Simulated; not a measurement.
Reaction (ligand exchange at the Si–S bond): `O[SiH2]S` + `C=C[SiH](O)O` → `C=C[SiH](O)O[SiH2]O` + H₂S

Calculated with an electronic-structure code (gas phase, PBE0-D4/def2-TZVP geometries, no zero-point term in ΔE). CCSD(T)/CBS adds triple-zeta CCSD(T) − MP2 to the extrapolated MP2 energy (def2 sets, frozen cores). This one scheme is used for every species. Functionals use def2-TZVPP. Each species was taken in one conformer, which may not be the lowest.

`O[SiH2]S`:

Cartesian coordinates in Å:
```
O -1.186 0.491 0.782
Si -0.284 -0.133 -0.440
S 1.733 -0.547 0.118
H -1.180 0.018 1.617
H -0.780 -1.454 -0.899
H -0.356 0.884 -1.510
H 2.052 0.741 0.332
```

`C=C[SiH](O)O`:

Z-matrix (Å, degrees):
```
Si
C 1 1.850
O 1 1.645 2 111.7
O 1 1.645 2 105.0 3 122.8
H 1 1.482 2 113.5 3 -116.0
C 2 1.331 1 123.3 3 -125.4
H 2 1.089 1 118.4 3 54.2
H 3 0.959 1 116.8 2 49.8
H 4 0.958 1 117.3 2 173.4
H 6 1.087 2 122.2 1 179.5
H 6 1.086 2 121.3 1 -0.5
```

`C=C[SiH](O)O[SiH2]O`:

```xyz
15

C    -1.020   -2.159    0.506
C     0.074   -1.672    1.086
Si    1.110   -0.354    0.314
O     1.220    0.873    1.415
O     0.396    0.171   -1.058
Si   -0.600    1.382   -1.530
O    -0.403    2.711   -0.592
H    -1.623   -2.936    0.967
H    -1.360   -1.797   -0.459
H     0.371   -2.073    2.054
H     2.476   -0.815   -0.037
H     1.984    1.448    1.341
H    -1.993    0.870   -1.456
H    -0.254    1.790   -2.907
H    -0.379    2.560    0.357
```

H₂S:

```xyz
3

S     0.460    0.231   -0.345
H    -0.518   -0.658   -0.575
H     0.058    0.427    0.920
```

```csv
species,ωB97X-V energy (Eh)
`O[SiH2]S`,-765.31422
`C=C[SiH](O)O`,-519.83607
`C=C[SiH](O)O[SiH2]O`,-885.83088
H₂S,-399.34253
```

(1) Work out ΔE.

Largest T1 diagnostic among the species: 0.012.

Answers

(1) ΔE = (-885.83088) + (-399.34253) − (-765.31422) − (-519.83607) = -0.02312 Eh = -0.63 eV. CCSD(T)/CBS gives -0.64 eV.

From PBE to PBE0 (25 % exact exchange), in def2-TZVPP and without D4, ΔE moves by −0.07 eV. The D4 term adds −0.09 eV with B3LYP and −0.05 eV with PBE0; it sums over pairs of atoms, weighted by their polarisabilities, and B3LYP, whose exchange is more repulsive, gets the larger term.

B3LYP here is the variant with VWN-RPA as its local correlation; programs differ in this.

Wall-clock times of runs on species here (3 to 15 atoms): PBE0-D4/def2-TZVPP single point (4 runs), 0.25 to 6.5 s each on 2 to 4 threads, plus one NVIDIA H100 GPU for one of the runs; wB97X-V/def2-TZVPP single point (4 runs), 0.45 to 13 s each on 2 to 4 threads, plus one NVIDIA H100 GPU for one of the runs; CCSD(T)/def2-TZVPP single point (4 runs), 0.3 s to 2.3 min each on 2 to 4 threads, plus one NVIDIA H100 GPU for one of the runs; PBE0-D4/def2-TZVP vibrational analysis (3 runs), 2.9 s to 2.1 min each on 2 to 4 threads. They ran on various AMD EPYC and Arm Neoverse processors (where recorded). Some hosts and some GPUs were shared with other jobs. The program was a development build.
